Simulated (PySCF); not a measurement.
C2H4BF2N, SMILES C=C(F)B(N)F. Atoms are numbered in the order given.

```xyz
10

C      1.7929    -0.4484     0.5847
C      0.7701     0.2429     0.0770
F      0.9914     1.4740    -0.4085
B     -0.7208    -0.2521    -0.0593
N     -1.2425    -1.2778     0.7274
F     -1.5018     0.3323    -0.9730
H      2.8025    -0.0307     0.6151
H      1.6379    -1.4597     0.9634
H     -0.7344    -1.7140     1.4829
H     -2.1887    -1.6145     0.6058
```
Charge 0, spin multiplicity 1.

Geometry optimised at PBE0-D3(BJ)/def2-SVP. The structure was generated by enumeration, and PubChem lists no compound with its InChIKey, so it may never have been made. One conformer was computed; it need not be the lowest.

Level of theory: PBE/def2-TZVP run with PySCF.

ESP charges are fitted to the potential on shells at 1.4 to 2.0 van der Waals radii. Atomic charges (e):

| atom | IAO | meta-Löwdin | ESP fit | Löwdin |
|---|---|---|---|---|
| C1 | -0.36 | [?] | -0.58 | -0.18 |
| C2 | 0.15 | [?] | 0.19 | -0.26 |
| F3 | -0.25 | [?] | -0.16 | 0.22 |
| B4 | 0.45 | [?] | 0.53 | -0.84 |
| N5 | -0.57 | -0.46 | -0.99 | 0.08 |
| F6 | -0.31 | -0.29 | -0.25 | 0.34 |
| H7 | 0.17 | 0.14 | 0.24 | 0.13 |
| H8 | 0.16 | 0.13 | 0.20 | 0.14 |
| H9 | 0.29 | 0.25 | 0.40 | 0.19 |
| H10 | 0.28 | 0.25 | 0.43 | 0.19 |

Q: What belongs in the gaps? (Estimate from the structure and the level; the computed values follow.)

A: 
- C1, meta-Löwdin: -0.30
- C2, meta-Löwdin: 0.18
- F3, meta-Löwdin: -0.24
- B4, meta-Löwdin: 0.34

Computed Mayer and Wiberg (Löwdin basis) orders of the bonds:
| bond | Mayer | Wiberg |
|---|---|---|
| C1–C2 | 1.79 | 2.04 |
| C2–F3 | 1.06 | 1.71 |
| C2–B4 | 1.02 | 1.09 |
| B4–N5 | 1.37 | 1.84 |
| B4–F6 | 1.21 | 2.04 |
| C1–H7 | 0.93 | 0.88 |
| C1–H8 | 0.95 | 0.87 |
| N5–H9 | 0.91 | 0.89 |
| N5–H10 | 0.90 | 0.89 |
